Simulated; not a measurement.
These are the eigenvalues of the occupied orbitals of an atom or ion with whole-number occupations (eV). Method: scalar-relativistic Kohn-Sham, BLYP, spin-polarised, spherical densities, finite nucleus; Fermi nuclear charge, rms radius of each element as measured or else 0.836 A^(1/3) + 0.57 fm; computed with a radial shooting solver on a logarithmic mesh with Libxc functionals.

1s down: -150280.7
1s up: -150280.7
2s up: -29546.48
2s down: -29546.44
2p up: -23590.15
2p down: -23590.10
3s up: -7940.318
3s down: -7938.895
3p up: -6324.420
3p down: -6322.892
3d up: -5140.628
3d down: -5139.410
4s up: -2374.830
4s down: -2373.947
4p up: -1848.677
4p down: -1847.941
4d up: -1397.377
4d down: -1396.536
4f up: -947.8163
4f down: -946.4666
5s up: -794.5261
5s down: -790.3658
5p up: -621.9223
5p down: -616.8049
5d up: -461.1279
5d down: -455.4856
6s up: -344.2265
6s down: -339.4699
5f up: -306.3811

Which element is it, and in what charge state? The configuration may be excited. Open shells, if any, are filled with parallel spins first.

Answer. Z = 102, nobelium, charge +16: No16+ in [Hg] 5f6. The list shows which subshells hold electrons but not how many an open one holds; the 1s level, -5522.7 hartree, gives Z - s = 105.1 by -(Z - s)^2/2, which with screening and relativity narrows Z to a few neighbours, and the depths of the outer levels then fix element, charge and occupations together.

Cost: the run behind this took 0.39 s on one thread (processor not recorded).
